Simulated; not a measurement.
`[CH3][Al]([OH])[Br]` + NH₃ → `[NH2][Al]([OH])[Br]` + CH₄  (ligand exchange at the Al–C bond)

Calculated with an electronic-structure code (gas phase, PBE0-D4/def2-TZVP geometries, no zero-point term in ΔE). CCSD(T)/CBS adds triple-zeta CCSD(T) − MP2 to the extrapolated MP2 energy (def2 sets, frozen cores). This one scheme is used for every species. Functionals use def2-TZVPP. For Br outer-core shells are correlated without core-valence functions, which leaves a few kJ/mol of doubt a bond. Scalar relativity is left out up to krypton. One conformer a species, not always the lowest.

```csv
level,ΔE (kJ/mol),difference from CCSD(T)/CBS
LDA (SPW92),-75.4,7.8
B97M-V,-82.9,0.3
PBE0-D4,-77.1,6.1
CAM-B3LYP-D4,-86.8,-3.6
B2PLYP,-85.6,-2.4
BLYP,-81.4,1.8
PBE0,-77.0,6.2
r2SCANh,-83.5,-0.3
BHLYP,-88.6,-5.4
HF/def2-QZVPP,-94.1,-10.9
CCSD(T)/CBS,-83.2,0
```

(1) What do rigid-rotor, harmonic-oscillator terms from PBE0-D4/def2-TZVP frequencies (298.15 K, 1 bar) make of the CCSD(T)/CBS value? (Estimate.)

Largest T1 diagnostic among the species: 0.009.

## Answers

(1) The calculation gave: ΔZPE = +0.1 kJ/mol, ΔH = -83.7 kJ/mol, ΔS = -20 J/(mol·K), ΔG = -77.9 kJ/mol. Modes under 50 cm⁻¹ make the entropy rough.

From BLYP to BHLYP (50 % exact exchange), in def2-TZVPP and without D4, ΔE moves by −7.2 kJ/mol. At CCSD(T), def2-SVP lies −3.0 kJ/mol from the extrapolated value and def2-TZVPP −0.2 kJ/mol. Leaving LDA and LC-ωPBE aside and taking each functional with its dispersion term where it has one, the values, not all of them listed here, spread over 14.8 kJ/mol, from BHLYP-D4 to PBE-D4.

CCSD(T)/CBS has its own doubt, a few kJ/mol and more with outer-core shells, so smaller differences from it don't rank the levels.

Wall times of runs on species here (4 to 8 atoms): LC-wPBE/def2-TZVPP single point, 0.75 s on 2 threads; BHLYP-D4/def2-TZVPP single point (4 runs), 0.25 to 4 s each on 2 to 4 threads; CCSD(T)/def2-QZVPP single point (2 runs), 4.8 to 10 s each on 2 threads; PBE0-D4/def2-TZVP vibrational analysis (4 runs), 1.7 s to 1.7 min each on 2 to 4 threads. They ran on AMD EPYC 7R13 or Arm Neoverse V2 (where recorded). Some hosts were shared, so the times are rough. The program was a development build.
